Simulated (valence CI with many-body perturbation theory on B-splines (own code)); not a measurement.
# Ts⁶⁷⁺: E2, M1 decay

Calculated by configuration interaction combined with many-body perturbation theory (CI+MBPT): four valence electrons over a frozen Dirac-Fock core [Kr] 4d10, radial functions for each j: 7 s, 7 p, 7 d, 7 f, 4 g, 2 h, with the one-electron correlation potential Σ1, the two-electron term Σ2, the three-electron term Σ3, Breit, model QED; selected CI, second order for the rest, scaled by the run's own slope (own B-spline code, finite nucleus).

The last digits are not significant, and no measured levels were compared; by estimate large intervals hold to a few tenths of a per cent, small ones and those within an open d or f shell to about a per cent. The list stops below the first excitations out of the core. The start configuration was taken from a lighter ion of the sequence.

Lines 1 to 50 of 120 in falling wavelength, among levels below 359.62 eV, chosen from the decays that carry over 1 % of a level's rate. Wavelengths and rates use the calculated energies. Electric multipoles are in the length gauge, E1 and E2 with the static RPA response of the core. Weak lines are less certain than strong ones. Lines between different terms over intervals too small for the method are left out, as are lines whose strength nearly cancels. Branching is blank where the lifetime is uncertain.

Levels are named by their leading jj configuration (3d3/2^4 stands for four electrons in 3d with j = 3/2), which in mixed levels can hold well under half, so a name can repeat and another be missing. Letters in brackets count levels of one name in rising energy.

```csv
λ vac (Å),Upper,Lower,Type,A (s⁻¹),Branch %
29500,(4f5/2^3 4f7/2) J=8,(4f5/2^3 4f7/2) J=7,M1,2.44e-01,100.0
19730,(4f5/2^3 4f7/2) J=7,(4f5/2^3 4f7/2) J=6 [a],M1,1.43e+00,100.0
2684,(4f5/2^3 4f7/2) J=3 [c],(4f5/2^3 4f7/2) J=4 [c],M1,4.50e+02,1.7
1688,(4f5/2^3 4f7/2) J=6 [a],(4f5/2^3 4f7/2) J=5 [a],M1,2.92e+03,95.0
1589,(4f5/2^4) J=2,(4f5/2^4) J=4,E2,4.80e-02,100.0
1312,(4f5/2^3 4f7/2) J=2 [c],(4f5/2^3 4f7/2) J=1 [b],M1,4.60e+03,3.7
1269,(4f5/2^3 4f7/2) J=4 [b],(4f5/2^3 4f7/2) J=3 [b],M1,2.37e+03,2.9
1114,(4f5/2^3 4f7/2) J=5 [b],(4f5/2^3 4f7/2) J=4 [a],M1,2.89e+03,2.4
968.9,(4f5/2^3 4f7/2) J=6 [b],(4f5/2^3 4f7/2) J=5 [b],M1,1.26e+03,23.1
939.4,(4f5/2^3 4f7/2) J=3 [c],(4f5/2^3 4f7/2) J=4 [b],M1,1.89e+03,7.2
929.4,(4f5/2^3 4f7/2) J=4 [c],(4f5/2^3 4f7/2) J=5 [b],M1,3.34e+03,4.8
926.0,(4f5/2^3 4f7/2) J=5 [c],(4f5/2^3 4f7/2) J=4 [b],M1,3.36e+03,
809.3,(4f5/2^3 4f7/2) J=5 [b],(4f5/2^3 4f7/2) J=5 [a],M1,2.67e+03,2.2
690.6,(4f5/2^4) J=0,(4f5/2^4) J=2,E2,1.31e+01,100.0
683.1,(4f5/2^3 4f7/2) J=5 [c],(4f5/2^3 4f7/2) J=5 [b],M1,1.97e+03,
675.7,(4f5/2^3 4f7/2) J=4 [c],(4f5/2^3 4f7/2) J=3 [b],M1,2.16e+04,31.2
617.4,(4f5/2^3 4f7/2) J=4 [b],(4f5/2^3 4f7/2) J=5 [a],M1,1.33e+03,1.6
615.6,(4f5/2^3 4f7/2) J=6 [b],(4f5/2^3 4f7/2) J=7,M1,2.84e+03,51.8
597.5,(4f5/2^3 4f7/2) J=3 [c],(4f5/2^3 4f7/2) J=2 [b],M1,1.65e+03,6.3
596.9,(4f5/2^3 4f7/2) J=6 [b],(4f5/2^3 4f7/2) J=6 [a],M1,1.19e+03,21.6
586.0,(4f5/2^3 4f7/2) J=2 [c],(4f5/2^3 4f7/2) J=2 [b],M1,3.62e+03,2.9
539.8,(4f5/2^3 4f7/2) J=3 [c],(4f5/2^3 4f7/2) J=3 [b],M1,4.96e+03,19.0
513.6,(4f5/2^3 4f7/2) J=3 [c],(4f5/2^3 4f7/2) J=2 [a],M1,5.01e+03,19.2
506.7,(4f5/2^3 4f7/2) J=4 [c],(4f5/2^3 4f7/2) J=4 [a],M1,8.01e+03,11.6
505.0,(4f5/2^3 4f7/2) J=2 [c],(4f5/2^3 4f7/2) J=2 [a],M1,2.42e+03,1.9
500.7,(4f5/2^3 4f7/2) J=3 [c],(4f5/2^3 4f7/2) J=3 [a],M1,1.08e+03,4.1
492.6,(4f5/2^3 4f7/2) J=2 [c],(4f5/2^3 4f7/2) J=3 [a],M1,2.38e+03,1.9
474.6,(4f5/2^3 4f7/2) J=5 [c],(4f5/2^3 4f7/2) J=6 [a],M1,1.87e+03,
441.0,(4f5/2^3 4f7/2) J=6 [b],(4f5/2^3 4f7/2) J=5 [a],M1,1.75e+02,3.2
426.3,(4f5/2^3 4f7/2) J=3 [c],(4f5/2^3 4f7/2) J=4 [a],M1,8.69e+02,3.3
423.5,(4f5/2^3 4f7/2) J=5 [c],(4f5/2^3 4f7/2) J=4 [a],M1,3.25e+03,
370.4,(4f5/2^3 4f7/2) J=5 [c],(4f5/2^3 4f7/2) J=5 [a],M1,3.70e+03,
338.8,(4f5/2^2 4f7/2^2) J=3 [b],(4f5/2^3 4f7/2) J=3 [c],M1,4.97e+04,3.8
311.1,(4f5/2^2 4f7/2^2) J=4 [c],(4f5/2^3 4f7/2) J=4 [c],M1,1.40e+05,5.1
306.3,(4f5/2^2 4f7/2^2) J=5 [b],(4f5/2^3 4f7/2) J=6 [b],M1,3.21e+04,2.4
300.8,(4f5/2^2 4f7/2^2) J=3 [b],(4f5/2^3 4f7/2) J=4 [c],M1,7.81e+04,5.9
297.6,(4f5/2^2 4f7/2^2) J=7 [b],(4f5/2^3 4f7/2) J=6 [b],M1,1.26e+04,1.6
281.0,(4f5/2^2 4f7/2^2) J=0 [a],(4f5/2^3 4f7/2) J=1 [b],M1,1.43e+05,19.0
268.7,(4f5/2^2 4f7/2^2) J=5 [a],(4f5/2^3 4f7/2) J=5 [b],M1,3.44e+05,12.1
264.8,(4f5/2^2 4f7/2^2) J=4 [b],(4f5/2^3 4f7/2) J=4 [b],M1,1.47e+05,7.6
263.2,(4f5/2^2 4f7/2^2) J=6 [a],(4f5/2^3 4f7/2) J=6 [a],M1,3.21e+05,8.5
256.0,(4f5/2^2 4f7/2^2) J=4 [c],(4f5/2^3 4f7/2) J=4 [b],M1,3.35e+04,1.2
252.9,(4f5/2^3 4f7/2) J=1 [b],(4f5/2^4) J=0,M1,1.44e+06,94.1
251.9,(4f5/2^3 4f7/2) J=1 [a],(4f5/2^4) J=2,M1,1.09e+06,100.0
249.0,(4f5/2^2 4f7/2^2) J=3 [b],(4f5/2^3 4f7/2) J=4 [b],M1,1.91e+05,14.4
246.2,(4f5/2^2 4f7/2^2) J=2 [a],(4f5/2^3 4f7/2) J=2 [b],M1,4.30e+04,1.4
245.4,(4f5/2^3 4f7/2) J=5 [a],(4f5/2^4) J=4,M1,2.16e+06,100.0
243.9,(4f5/2^2 4f7/2^2) J=7 [a],(4f5/2^3 4f7/2) J=7,M1,7.97e+05,39.7
243.3,(4f5/2^2 4f7/2^2) J=3 [a],(4f5/2^3 4f7/2) J=2 [b],M1,1.46e+05,5.2
241.9,(4f5/2^3 4f7/2) J=3 [a],(4f5/2^4) J=2,M1,3.71e+04,5.6
```

Cost: the calculation behind this needed 84 s of wall time on one thread of Intel Xeon at 2.3 GHz. The host was shared with other jobs.
